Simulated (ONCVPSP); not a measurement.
# Pseudopotential generation for protactinium (Pa): ONCV, PBE, scalar-relativistic.

ONCVPSP 4.0.1 input, shortened (lines: element, Z, core and valence counts, functional; n l f; lmax; l rc ep ncon nbas qcut; lloc lpopt rc5 dvloc0; l nproj debl; icmod fcfact rcfact), PBE, scalar-relativistic:

```
  Pa 91.00   13    4        4      upf
    1    0    2.00
    2    0    2.00
    2    1    6.00
    3    0    2.00
    3    1    6.00
    3    2   10.00
    4    0    2.00
    4    1    6.00
    4    2   10.00
    4    3   14.00
    5    0    2.00
    5    1    6.00
    5    2   10.00
    5    3    2.00
    6    0    2.00
    6    1    6.00
    6    2    1.00
    3
    0    2.65    0.00    3    6    4.90
    1    2.65    0.00    3    7    5.50
    2    3.70    0.00    4    9    3.00
    3    1.30    0.00    4    7    7.30
    4    5    1.05   -1.00
    0    2    3.10
    1    2    3.60
    2    1    2.50
    3    2    1.50
    3    5.00    1.35
```

In the s channel the program set the typed energies aside and used -2.151, 0.050 Ha.

Q: Estimate the cutoffs (Ha) at which the residual kinetic energy of the hardest occupied pseudo-wave falls to 1 and 0.1 mHa per electron.

A: 113 Ha and 130 Ha.

Q: What does a ghost test show?

A: Ghosts flagged at negative energy: s at -316.8 eV, p at -109.2 eV, d at -79.6 eV; GHOST(+) flagged for s at 77.4 eV. A true bound ghost makes a file unfit for plane-wave use.

Q: Which valence shell sets the plane-wave cutoff?

A: 5f: 113 Ha for 1 mHa per electron, against 8 Ha for 6p.

Q: Tests: 5f2 6s2 6p6 6d1 7s2; 5f2 6s2 6p6 6d1 7s1; 5f2 6s2 6p6 6d0; 5f2 6s2 6p6 6d1.5 7s1.5. Which has the largest error in its energy relative to the reference configuration, and how large is it?

A: 5f2 6s2 6p6 6d0, with +13 meV (all-electron minus pseudo) on +17.89 eV.

Cost: the ONCVPSP run behind this needed 5.5 s on one thread (processor not recorded).
